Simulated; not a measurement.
Reactions of C2H6GeOS (`C[O][Ge][S]C`).

Isolated molecules relaxed with PBE0-D4/def2-TZVP; ΔE leaves out vibrations. CCSD(T)/CBS adds triple-zeta CCSD(T) − MP2 to the extrapolated MP2 energy (def2 sets, frozen cores). This one scheme is used for every species. DFT in def2-TZVPP. B3LYP here is the variant with VWN-RPA as its local correlation; programs differ in this. Triplets are unrestricted, without spin–orbit coupling. Elements past krypton have def2 core potentials. For Ge, Sn outer-core shells are correlated without core-valence functions, which leaves a few kJ/mol of doubt a bond. Scalar relativity is left out up to krypton. One conformer a species, not always the lowest.

```json
{"reaction": "`C[O][Ge][S]C` + H–F → `C[O][Ge][F]` + CH₃SH", "B3LYP-D4 (kcal/mol)": "-8.3", "B2PLYP (kcal/mol)": "-9.7", "ωB97X-V (kcal/mol)": "-11.0", "CCSD/CBS(def2) (kcal/mol)": "-8.0", "CCSD(T)/CBS(def2) (kcal/mol)": "-6.6"}
{"reaction": "`C[O][Ge][S]C` + HCl → `C[O][Ge][Cl]` + CH₃SH", "B3LYP-D4 (kcal/mol)": "-9.8", "B2PLYP (kcal/mol)": "-10.1", "ωB97X-V (kcal/mol)": "-10.6", "CCSD/CBS(def2) (kcal/mol)": "-9.8", "CCSD(T)/CBS(def2) (kcal/mol)": "-8.9"}
{"reaction": "`C[O][Ge][S]C` → `CC(=S)[O][GeH3]`", "B3LYP-D4 (kcal/mol)": "28.3", "B2PLYP (kcal/mol)": "25.8", "ωB97X-V (kcal/mol)": "23.9", "CCSD/CBS(def2) (kcal/mol)": "26.4", "CCSD(T)/CBS(def2) (kcal/mol)": "25.7"}
{"reaction": "`C[O][Ge][S]C` + `[OH][AlH][CH2]F` → `C[O][AlH][CH2]F` + `C[S][Ge][OH]`", "B3LYP-D4 (kcal/mol)": "0.6", "B2PLYP (kcal/mol)": "0.6", "ωB97X-V (kcal/mol)": "0.2", "CCSD/CBS(def2) (kcal/mol)": "0.4", "CCSD(T)/CBS(def2) (kcal/mol)": "0.8"}
{"reaction": "`C[O][Ge][S]C` + CH₃SH → `C[S][Ge][S]C` + CH₃OH", "B3LYP-D4 (kcal/mol)": "-4.9", "B2PLYP (kcal/mol)": "-3.7", "ωB97X-V (kcal/mol)": "-3.2", "CCSD/CBS(def2) (kcal/mol)": "-5.2", "CCSD(T)/CBS(def2) (kcal/mol)": "-5.8"}
{"reaction": "`C[O][Ge][S]C` + `C1=CC1` → `CC1=CC1` + `C[S][Ge][OH]`", "B3LYP-D4 (kcal/mol)": "-18.1", "B2PLYP (kcal/mol)": "-18.8", "ωB97X-V (kcal/mol)": "-18.6", "CCSD/CBS(def2) (kcal/mol)": "-19.5", "CCSD(T)/CBS(def2) (kcal/mol)": "-19.2"}
{"reaction": "`C[O][Ge][S]C` → `[CH2]` (triplet) + `C[S][Ge][OH]`", "B3LYP-D4 (kcal/mol)": "90.4", "B2PLYP (kcal/mol)": "89.1", "ωB97X-V (kcal/mol)": "93.7", "CCSD/CBS(def2) (kcal/mol)": "87.3", "CCSD(T)/CBS(def2) (kcal/mol)": "90.1"}
{"reaction": "`C[O][Ge][S]C` + `C[O][SnH2][SH]` → `C[S][GeH]` + `C[O][SnH]([SH])[O]C`", "B3LYP-D4 (kcal/mol)": "11.4", "B2PLYP (kcal/mol)": "11.6", "ωB97X-V (kcal/mol)": "11.0", "CCSD/CBS(def2) (kcal/mol)": "9.1", "CCSD(T)/CBS(def2) (kcal/mol)": "9.1"}
{"reaction": "`C[O][Ge][S]C` + H₂O → `C[S][Ge][OH]` + CH₃OH", "B3LYP-D4 (kcal/mol)": "0.4", "B2PLYP (kcal/mol)": "-0.3", "ωB97X-V (kcal/mol)": "-0.6", "CCSD/CBS(def2) (kcal/mol)": "0.0", "CCSD(T)/CBS(def2) (kcal/mol)": "0.6"}
{"reaction": "`C[O][Ge][S]C` + H₂O → `C[O][Ge][OH]` + CH₃SH", "B3LYP-D4 (kcal/mol)": "1.2", "B2PLYP (kcal/mol)": "-0.5", "ωB97X-V (kcal/mol)": "-1.4", "CCSD/CBS(def2) (kcal/mol)": "0.4", "CCSD(T)/CBS(def2) (kcal/mol)": "1.4"}
```

Largest T1 diagnostic: 0.015, for `CC(=S)[O][GeH3]`.

Wall times of runs on species here (2 to 14 atoms): PBE0-D4/def2-TZVPP single point (20 runs), 0.15 to 17 s each on 2 to 4 threads, plus one NVIDIA H100 GPU for 2 of the runs; B3LYP-D4/def2-TZVPP single point (20 runs), 0.25 to 24 s each on 2 to 4 threads, plus one NVIDIA H100 GPU for 2 of the runs; wB97X-V/def2-TZVPP single point (20 runs), 0.4 to 31 s each on 2 to 4 threads, plus one NVIDIA H100 GPU for 2 of the runs; CCSD(T)/def2-TZVPP single point (20 runs), 0.25 s to 7.3 min each on 2 to 4 threads, plus one NVIDIA H100 GPU for 5 of the runs; PBE0-D4/def2-TZVP relaxation (20 runs), 0.65 s to 2.3 min each on 2 to 4 threads, plus one NVIDIA H100 GPU for 4 of the runs; PBE0-D4/def2-TZVP vibrational analysis (15 runs), 0.8 s to 4.2 min each on 2 to 4 threads, plus one NVIDIA H100 GPU for one of the runs. They ran on various AMD EPYC, Arm Neoverse and Intel Xeon processors (where recorded). Some hosts and some GPUs were shared, so the times are rough. The program was a development build.
